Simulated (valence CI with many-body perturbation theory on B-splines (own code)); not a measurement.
Values are calculated unless marked as measured or tabulated.
# Rn⁵⁴⁺: magnetic and hyperfine properties of the levels

Level of theory: configuration interaction combined with many-body perturbation theory (CI+MBPT): four valence electrons over a frozen Dirac-Fock core [Ar] 3d10, radial functions for each j: 11 s, 11 p, 10 d, 8 f, 5 g, 2 h, with the one-electron correlation potential Σ1, the two-electron term Σ2, the three-electron term Σ3, Breit, model QED; selected CI, second order for the rest, scaled by the run's own slope (own B-spline code, finite nucleus).

No measured spectrum was set against this ion. As an estimate, large intervals hold to a few tenths of a per cent, small ones and those within an open d or f shell to about a per cent. Among the levels kept, up to 430 cm⁻¹ of a level comes from second order outside the variational space, and about a tenth of that is noise between levels of different J, which matters for small intervals.

A/g_I is the dipole constant over the nuclear g factor μ/I (μ in nuclear magnetons, uniformly magnetised nucleus), B/Q the quadrupole constant per barn. Both hold the static response of the core; the bare values leave it out. Large factors of s and p1/2 electrons are usually good to 5 to 10 %; those of open d and f shells near neutrality can be off by tens of per cent, and small factors of p3/2, d and f electrons come from cancelling terms and can be off by a factor of two or in sign, in half-filled shells by more. B is blank for J = 1/2, where it vanishes, and for nearly pure S terms. Energies count from the lowest level. Levels with J = 0 are left out.

Levels are named by their leading jj configuration (3d3/2^4 stands for four electrons in 3d with j = 3/2), which in mixed levels can hold well under half, so a name can repeat and another be missing. Letters in brackets count levels of one name in rising energy.

| Level | E (× 10³ cm⁻¹) | g | A/g_I (MHz) | A/g_I bare | B/Q (MHz/b) | B/Q bare |
| --- | --- | --- | --- | --- | --- | --- |
| (4s^2 4p1/2 4p3/2) J=1 | 1696.4 | 1.494 | -171000 | -168000 | 112000 | 109000 |
| (4s^2 4p1/2 4p3/2) J=2 | 1739.1 | 1.167 | 384000 | 373000 | 208000 | 202000 |
| (4s 4p1/2^2 4p3/2) J=2 | 2735.1 | 1.531 | 962000 | 934000 | 211000 | 205000 |
| (4s 4p1/2^2 4p3/2) J=1 | 2881.0 | 1.096 | -734000 | -713000 | 132000 | 128000 |
| (4s^2 4p1/2 4d3/2) J=2 | 3277.1 | 0.756 | 345000 | 337000 | 46000 | 45500 |
| (4s^2 4p1/2 4d3/2) J=1 | 3466.5 | 0.846 | -264000 | -255000 | 20900 | 20700 |
| (4s^2 4p3/2^2) J=2 | 3468.4 | 1.318 | 109000 | 105000 | 15800 | 15400 |
| (4s^2 4p1/2 4d5/2) J=2 | 3734.8 | 1.292 | -151000 | -146000 | 27100 | 26800 |
| (4s^2 4p1/2 4d5/2) J=3 | 3744.1 | 1.111 | 225000 | 220000 | 29700 | 29500 |
| (4s 4p1/2^2 4d3/2) J=1 | 4327.8 | 0.448 | -820000 | -796000 | 19900 | 19700 |
| (4s 4p1/2^2 4d3/2) J=2 | 4366.2 | 1.133 | 903000 | 879000 | 37700 | 37400 |
| (4s 4p1/2 4p3/2^2) J=2 [a] | 4394.0 | 1.545 | 616000 | 598000 | 52700 | 51400 |
| (4s 4p1/2 4p3/2^2) J=3 | 4482.9 | 1.319 | 852000 | 827000 | 8850 | 8720 |
| (4s 4p1/2 4p3/2^2) J=1 [a] | 4615.6 | 1.295 | 1000000 | 974000 | -161000 | -157000 |
| (4s 4p1/2 4p3/2^2) J=2 [b] | 4631.5 | 1.084 | -5450 | -5590 | -24500 | -24000 |
| (4s 4p1/2 4p3/2^2) J=1 [b] | 4646.1 | 1.349 | 319000 | 310000 | 115000 | 112000 |
| (4s 4p1/2^2 4d5/2) J=3 | 4760.0 | 1.346 | 602000 | 586000 | 33700 | 33400 |
| (4s 4p1/2^2 4d5/2) J=2 | 4839.9 | 1.031 | -538000 | -521000 | 21900 | 21900 |
| (4s^2 4p3/2 4d3/2) J=2 | 5134.8 | 1.050 | 58600 | 57300 | -8690 | -8430 |
| (4s^2 4p3/2 4d3/2) J=3 | 5153.2 | 1.090 | 88200 | 86300 | 242000 | 236000 |
| (4s^2 4p3/2 4d3/2) J=1 | 5153.5 | 1.108 | 92700 | 90600 | -103000 | -101000 |
| (4s^2 4p3/2 4d5/2) J=4 | 5395.9 | 1.243 | 53400 | 52300 | 270000 | 264000 |
| (4s^2 4p3/2 4d5/2) J=2 | 5445.2 | 1.240 | 48300 | 47900 | -147000 | -143000 |
| (4s^2 4p1/2 4f5/2) J=3 | 5446.0 | 0.820 | 203000 | 198000 | 15400 | 14000 |
| (4s^2 4p1/2 4f5/2) J=2 | 5506.7 | 0.875 | -198000 | -191000 | 5250 | 4360 |
| (4s^2 4p3/2 4d5/2) J=3 | 5572.3 | 1.201 | 58100 | 57000 | -1820 | -1260 |
| (4s^2 4p1/2 4f7/2) J=3 | 5592.2 | 1.196 | -132000 | -127000 | 5800 | 4220 |
| (4s^2 4p1/2 4f7/2) J=4 | 5594.3 | 1.081 | 163000 | 159000 | 4990 | 3240 |
| (4s^2 4p3/2 4d5/2) J=1 | 5603.9 | 1.070 | -28600 | -25400 | 34600 | 33800 |
| (4p1/2^2 4p3/2^2) J=2 | 5664.3 | 1.301 | 118000 | 115000 | 23000 | 22400 |
| (4s 4p1/2 4p3/2 4d3/2) J=1 [a] | 5936.6 | 1.139 | 369000 | 359000 | -105000 | -102000 |
| (4s 4p1/2 4p3/2 4d3/2) J=2 [a] | 5941.9 | 1.088 | 299000 | 291000 | -46500 | -45300 |
| (4s 4p1/2 4p3/2 4d3/2) J=3 [a] | 5970.6 | 1.137 | 539000 | 524000 | 60400 | 59100 |
| (4s 4p1/2 4p3/2 4d3/2) J=4 | 6054.0 | 1.169 | 644000 | 626000 | 199000 | 194000 |

A run of the calculation behind this took 2.9 min of wall time on one thread of Arm Neoverse V1. The host was shared with other jobs.
